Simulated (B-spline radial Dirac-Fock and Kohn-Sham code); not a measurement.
## Auger decay of the 2s hole in Cm

System: neutral curium in the configuration [Rn] 5f5 6d3 7s2 (not the ground configuration).

The computed values come from a radial B-spline solver: independent-particle rates on relativistic LDA orbitals of the hole state (multipoles up to L = 3, Coulomb Auger matrix elements, transition energies from Dirac-Fock). Kinetic energies are configuration averages from the vacuum level; the two-hole energies are estimated from single-hole states.

```tsv
transition	kinetic energy (eV)	width (meV)	share (%)
L1-L2N6	326.2	199	1.4
L1-L2N7	341.2	266	1.9
L1-L2O1	442.9	89.5	0.6
L1-L3M3	571.9	432	3.1
L1-L3M4	1169.0	3410	24.7
L1-L3M5	1396.7	4090	29.6
L1-L3N1	3792.6	252	1.8
L1-L3N2	3972.6	101	0.7
L1-L3N3	4276.8	117	0.8
L1-L3N4	4563.5	544	3.9
L1-L3N5	4620.5	635	4.6
L1-L3N6	5007.7	341	2.5
L1-L3N7	5022.8	406	2.9
L1-L3O4	5392.6	110	0.8
L1-L3O5	5404.7	126	0.9
L1-M1M1	11718.1	85.6	0.6
L1-M1M2	12131.5	181	1.3
L1-M1M3	13239.5	251	1.8
L1-M1M4	13840.4	182	1.3
L1-M1M5	14057.8	212	1.5
L1-M2M5	14449.2	91.5	0.7
L1-M4M5	16165.4	284	2.1
L1-M5M5	16384.6	72.2	0.5
L1-M1N3	16905.8	66.2	0.5
```

Coster-Kronig rates are the weakest part of this model and often come out 1.5 to 2.5 times too large. The listed channels hold 91 % of the non-radiative rate. Summed by principal shells, of 13.8 eV in all: LLM 57.4 %, LLN 20.7 %, LMM 10.3 %, LLO 4.6 %, LMN 4.6 %, LMO 1.0 %.
